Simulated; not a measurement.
Isolated molecules relaxed with PBE0-D4/def2-TZVP; ΔE leaves out vibrations. CBS: MP2 limit from def2 TZ/QZ plus the TZ coupled-cluster correction, frozen cores. Functionals use def2-TZVPP. B3LYP here is the variant with VWN-RPA as its local correlation; programs differ in this. One conformer a species, not always the lowest.

Consider the redistribution: `C[SiH2]C(F)BF` + `S[SiH2]S` → `FB[SiH2]S` + `C[SiH2]C(F)S`.

```json
{"level": "r2SCAN-D4", "ΔE (kJ/mol)": "136.4"}
{"level": "B3LYP", "ΔE (kJ/mol)": "133.9"}
{"level": "HF/def2-TZVPP", "ΔE (kJ/mol)": "146.7"}
{"level": "SCS-MP2/def2-QZVPP", "ΔE (kJ/mol)": "138.9"}
```

**Question.** What does CCSD(T)/CBS give? (An estimate is asked.)

**Answer.** The calculation gave: +135.7 kJ/mol. The listed levels differ from it by 0.7, -1.8, 11.0, 3.2 kJ/mol.

Largest T1 diagnostic among the species: 0.014.

In def2-TZVPP, CCSD(T) changes the Hartree–Fock value by −12.2 kJ/mol (the triples alone add −2.6 kJ/mol) and MP2 changes it by −5.2 kJ/mol. From PBE to PBE0 (25 % exact exchange), in def2-TZVPP and without D4, ΔE moves by +8.4 kJ/mol.

CCSD(T)/CBS has its own doubt, a few kJ/mol and more with outer-core shells, so smaller differences from it don't rank the levels.

Wall-clock times of runs on species here: PBE0-D4/def2-TZVP vibrational analysis (3 runs), 75 s to 3.7 min each. They ran on 2 to 4 threads of Arm Neoverse V1 (where recorded). Some shared hosts; development build.
